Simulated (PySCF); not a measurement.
Series: para-carborane with X on both carbons. Gas-phase values, no solvent. Each species was relaxed from one start; no search for lower structures was made at this level. All members: neutral, multiplicity 1. Level: PBE0-D3(BJ)/def2-SVP (PySCF). Delta-SCF ions had no search for a lower state.  The removal energy is E(N − 1 electrons) − E(N electrons) at the parent's geometry; ε(HOMO) is measured against the vacuum level.

```tsv
species	−ε(HOMO) (eV)	vertical ionisation energy (Delta-SCF) (eV)
1,12-(SH)2-para-carborane	7.43	9.10
1,12-(NH2)2-para-carborane	7.50	withheld
1,12-(ethynyl)2-para-carborane	8.15	9.72
1,12-H2-para-carborane	9.15	10.83
1,12-(CN)2-para-carborane	9.91	11.55
```

Question: Fit vertical ionisation energy (Delta-SCF) = a + b·x to the 4 complete rows by least squares, with x = −ε(HOMO) in eV. Give a, b and the rms residual, and predict the withheld value.

Answer: Means of the 4 rows: x̄ = 8.66, ȳ = 10.3 eV. Σ(x − x̄)² = 3.5756 and Σ(x − x̄)(y − ȳ) = 3.594, so b = 1.005 and a = ȳ − b·x̄ = 1.597 eV. The rms residual is 0.043 eV. At x = 7.5 the line gives 9.13 eV. The run for 1,12-(NH2)2-para-carborane gave 9.19 eV, so the line is off by 0.06 eV, within twice the rms residual.

Codes: PySCF.
